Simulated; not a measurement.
W III, 72 electrons, occupied as [Kr] 4d10 4f14 5s2 5p5.75 5d4.25 (fractional occupations, a model configuration). All-electron calculation, scalar-relativistic Kohn-Sham, r2SCAN, spin-polarised, spherical densities, finite nucleus; open shells are filled with parallel spins first (spin-orbit coupling, left out, can overturn this in heavy ions); meta-GGA in the generalised Kohn-Sham scheme; Fermi nuclear charge, rms radius 5.3658 fm. Program: a radial shooting solver on a logarithmic mesh with Libxc functionals.

Local quantities along the radius. ELF = 1/(1 + alpha^2) is the electron localisation function; alpha = (tau - tau_W)/tau_unif compares the Pauli kinetic energy density with that of the uniform gas (summed over spins); r v_xc is r times the local exchange-correlation potential of spin up (hartree bohr, multiplicative part alone); s = |grad rho|/(2 (3 pi^2)^(1/3) rho^(4/3)) is the reduced gradient; -r V(r) is the screened charge that the Kohn-Sham potential of spin up presents (atomic units). tau is taken from the large components.

r (bohr),ELF,alpha,r v_xc,s,-r V(r)
0.001876,0.999,0.02796,-0.2029,0.6751,73.20
0.002166,0.999,0.02990,-0.2224,0.6463,73.07
0.002502,0.999,0.03237,-0.2440,0.6232,72.92
0.002913,0.999,0.03572,-0.2692,0.6046,72.73
0.003364,0.998,0.03983,-0.2955,0.5922,72.52
0.003885,0.998,0.04518,-0.3240,0.5847,72.29
0.004486,0.997,0.05226,-0.3548,0.5821,72.02
0.005181,0.996,0.06176,-0.3875,0.5843,71.71
0.005984,0.994,0.07478,-0.4222,0.5914,71.36
0.006966,0.991,0.09423,-0.4607,0.6043,70.94
0.008045,0.986,0.1209,-0.4989,0.6217,70.48
0.009291,0.975,0.1602,-0.5389,0.6439,69.97
0.01073,0.954,0.2193,-0.5806,0.6697,69.39
0.01239,0.913,0.3096,-0.6214,0.6966,68.74
0.01431,0.833,0.4475,-0.6490,0.7192,68.00
0.01653,0.702,0.6513,-0.6374,0.7275,67.13
0.01924,0.530,0.9414,-0.5843,0.7036,66.07
0.02222,0.396,1.234,-0.5767,0.6348,64.99
0.02566,0.334,1.413,-0.6443,0.5225,63.87
0.02964,0.350,1.363,-0.7016,0.3994,62.60
0.03423,0.439,1.129,-0.7592,0.3108,61.20
0.03953,0.571,0.8676,-0.8928,0.2798,59.72
0.04602,0.688,0.6735,-0.9936,0.3012,57.96
0.05315,0.740,0.5925,-1.054,0.3531,56.11
0.06138,0.726,0.6150,-1.087,0.4173,54.10
0.07088,0.633,0.7610,-1.087,0.4721,51.92
0.08186,0.478,1.044,-1.031,0.4812,49.54
0.09454,0.359,1.337,-1.021,0.4073,47.07
0.1101,0.366,1.317,-1.032,0.2760,44.31
0.1271,0.497,1.006,-1.277,0.2106,41.77
0.1468,0.651,0.7329,-1.440,0.2401,39.05
0.1695,0.724,0.6181,-1.506,0.3303,36.19
0.1958,0.684,0.6797,-1.457,0.4446,33.22
0.2261,0.501,0.9986,-1.300,0.5285,30.16
0.2632,0.288,1.573,-1.222,0.4561,27.00
0.304,0.292,1.556,-1.160,0.2410,23.97
0.3511,0.491,1.018,-1.534,0.1519,21.35
0.4055,0.668,0.7046,-1.718,0.2134,18.62
0.4683,0.715,0.6310,-1.770,0.3268,16.00
0.5408,0.661,0.7154,-1.664,0.4492,13.55
0.6245,0.526,0.9494,-1.506,0.5536,11.42
0.7271,0.373,1.296,-1.328,0.5910,9.481
0.8397,0.334,1.413,-1.331,0.5360,8.063
0.9697,0.420,1.175,-1.372,0.4836,6.883
1.12,0.551,0.9022,-1.403,0.5108,5.894
1.293,0.621,0.7819,-1.396,0.6071,5.074
1.494,0.606,0.8071,-1.366,0.7462,4.435
1.739,0.522,0.9575,-1.267,0.9274,3.891
2.008,0.410,1.199,-1.105,1.135,3.455
2.319,0.296,1.542,-0.9036,1.402,3.086
2.679,0.193,2.045,-0.7538,1.791,2.840
3.093,0.108,2.880,-0.5667,2.417,2.603
3.573,0.048,4.464,-0.4684,3.486,2.481
4.159,0.015,8.129,-0.3598,5.549,2.363
4.803,0.004,16.76,-0.2527,9.321,2.253
5.547,0.001,41.09,-0.1554,17.02,2.156
6.406,0.000,122.6,-0.08111,34.17,2.081

On this mesh the ELF has minima near r = 0.026, 0.095, 0.26, 0.84 bohr, which separate the shells, and maxima near 0.053 (0.74), 0.17 (0.72), 0.47 (0.72), 1.3 (0.62).

Self-consistent cycle (total energy in hartree, residual of the potential): 1: -16117.49822, 1e+01; 2: -16136.13002, 6e+00; 3: -16140.21497, 1e+00; 4: -16140.31533, 1e+00; 5: -16140.60524, 2e-01; 6: -16140.61940, 8e-02; 7: -16140.62007, 4e-02; 8: -16140.62045, 1e-04; 9: -16140.62045, 2e-04; 10: -16140.62045, 2e-05; 11: -16140.62045, 3e-06.

Cost: the run behind this took 0.4 s (wall time) on one thread of Intel Xeon Platinum 8259CL. The host was shared with other jobs, which can slow a run.
